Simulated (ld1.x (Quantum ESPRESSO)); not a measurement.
**Cutoff test, Fm, RRKJ**

fermium, norm-conserving RRKJ (Kleinman–Bylander form), made with ld1.x (Quantum ESPRESSO) 7.5 (PBE, scalar-relativistic). Core [Xe] 4f14 5d10, reference 5f12 6s2 6p6 6d0 7s2 7p0. Waves: 6p (bound): rc 2.55 bohr; 6d (bound, empty): rc 4.20 bohr; 5f (bound): rc 1.00 bohr; 6s (bound): rc 1.20 bohr. Local part: the s channel. Core correction: none.

Occupied shells without a wave of their own: 7s. They enter only through the test configuration that unscreens the potential.

The pseudo-atom Hamiltonian at the reference potential is diagonalised in spherical Bessel functions j_l(qr) that vanish at 20 bohr, with q² up to the cutoff. All-electron valence levels (Ry): 6p -1.8300, 7p -0.0610, 6d -0.0364, 5f -0.3652, 6s -4.4149, 7s -0.2974.

**Question.** How do the lowest levels (Ry) of each channel move with the cutoff, and are there ghosts?

**Answer.**

```csv
cutoff (Ry),p #1,p #2,p #3,d #1,f #1,s #1,s #2,s #3,Σ f·Δε (mRy)
8,-1.7561,-0.0569,0.0590,-0.0360,0.0994,-3.3628,-0.2092,0.0157,8310.9
15,-1.8299,-0.0625,0.0565,-0.0363,0.0993,-3.9117,-0.2493,0.0090,6690.2
25,-1.8300,-0.0625,0.0565,-0.0363,0.0993,-4.3126,-0.2902,0.0028,5805.4
35,-1.8300,-0.0626,0.0565,-0.0363,0.0993,-4.3465,-0.2964,0.0019,5725.3
50,-1.8300,-0.0627,0.0565,-0.0363,0.0993,-4.3766,-0.2981,0.0017,5661.5
70,-1.8300,-0.0627,0.0564,-0.0363,0.0993,-4.4088,-0.3011,0.0013,5590.0
100,-1.8300,-0.0627,0.0564,-0.0363,-0.1750,-4.4116,-0.3015,0.0012,2292.8
140,-1.8300,-0.0627,0.0564,-0.0363,-0.3545,-4.4146,-0.3018,0.0012,132.0
180,-1.8300,-0.0627,0.0564,-0.0363,-0.3652,-4.4147,-0.3018,0.0012,3.9
260,-1.8300,-0.0627,0.0564,-0.0363,-0.3654,-4.4149,-0.3018,0.0012,1.1
400,-1.8300,-0.0627,0.0564,-0.0363,-0.3655,-4.4149,-0.3018,0.0012,0.0
```

Result: no extra level below or beside the all-electron valence levels (p, d, f, s tested); 10 mRy is reached at 180 Ry and 1 mRy at 300 Ry.

Time and hardware: the run behind this took 2.1 s (wall time) on one thread (processor not recorded).
